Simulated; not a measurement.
U30+, 62 electrons, occupied as [Kr] 4d10 4f14 5s2.

Method: scalar-relativistic Kohn-Sham, SCAN, spin-polarised, spherical densities, finite nucleus; meta-GGA in the generalised Kohn-Sham scheme; Fermi nuclear charge, rms radius 5.8571 fm; computed with a radial shooting solver on a logarithmic mesh with Libxc functionals.

Energy parts (eV):
part                       energy
total                  -750145.58
kinetic                 882704.42
electron-nucleus      -1844615.44
Hartree                 223747.02
exchange-correlation    -11981.58

Orbitals (lengths in bohr, moments of r in powers of bohr; r(max) is where P^2 peaks):
orbital,occ.,eigenvalue (eV),r(max),<r^2>
1s,2,-116919.9,0.008128,0.0002620
2s,2,-22595.93,0.04827,0.003907
2p,6,-18927.04,0.04125,0.003492
3s,2,-6340.874,0.1365,0.02495
3p,6,-5316.862,0.1391,0.02673
3d,10,-4426.334,0.1139,0.02227
4s,2,-2220.347,0.3034,0.1137
4p,6,-1881.078,0.3233,0.1314
4d,10,-1538.243,0.3253,0.1410
4f,14,-1178.309,0.2807,0.1343
5s,2,-1044.342,0.6035,0.4176

The highest occupied level is 5s at -1044.3 eV. The electron density at the nucleus is 6.766e+06 e/bohr^3 (large components only).

Empty levels of this run are not shown, since the potential may be unsettled where no density lies.

Run time: the calculation behind this needed 0.29 s (wall time) on one thread (processor not recorded).
